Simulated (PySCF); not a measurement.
# SMILES C#C[P@H](C)=[Se], C$_{3}$H$_{5}$PSe: coupling constants with relativity

Geometry (Å), atoms numbered from 1 in this order:
```xyz
10

C     2.5002    0.0892   -0.2830
C     1.3326    0.3212   -0.0455
P    -0.3650    0.7326    0.2401
C    -1.2345   -0.8434   -0.0239
Se   -1.1071    2.3757   -0.8101
H     3.5356   -0.1169   -0.4928
H    -0.3608    0.8508    1.6590
H    -1.1686   -1.0918   -1.0922
H    -0.7916   -1.6452    0.5847
H    -2.2900   -0.6932    0.2432
```

Method: indirect couplings at PBE0/pcJ-1 (dyall-v2z on Se, pcJ-1 with s functions decontracted on P), gas phase, Gaussian nuclear model, structure from PBE0-D3(BJ)/def2-SVP; PySCF 2.14.0.

Non-relativistic values:
```csv
coupling,atoms,J (Hz)
"1J(77Se,31P)",Se5 – P3,-963.1
"2J(77Se,13C)",Se5 – C2,-7.9
"2J(77Se,13C)",Se5 – C4,-6.5
"2J(77Se,1H)",Se5 – H7,-6.1
"3J(77Se,13C)",Se5 – C1,-6.8
"3J(77Se,1H)",Se5 – H8/H9/H10,-2.0
"4J(77Se,1H)",Se5 – H6,1.1
```

What do two-component X2C with spin–orbit coupling give?

Answers


```
    coupling            atoms  with spin–orbit (Hz)
1J(77Se,31P)         Se5 – P3               -1031.7
2J(77Se,13C)         Se5 – C2                 -11.7
2J(77Se,13C)         Se5 – C4                 -10.1
 2J(77Se,1H)         Se5 – H7                 -11.9
3J(77Se,13C)         Se5 – C1                  -7.1
 3J(77Se,1H)  Se5 – H8/H9/H10                  -2.5
 4J(77Se,1H)         Se5 – H6                   1.2
```

The largest listed coupling, 1J(77Se,31P), ends at 1.07 times its non-relativistic value. Couplings to P carry a basis uncertainty of about 7 % in this double-zeta set. Equivalent partners are averaged, as under fast rotation. In the static structure 3J(77Se,1H) spreads over 0.6, -8.7, 0.8 Hz.

Run times: of two timed runs behind this (inputs of 10 atoms), the shorter needed 80 s of wall time and the longer 1.8 min, on one thread of Intel Xeon Platinum 8488C. The hosts were shared, so the times are rough.
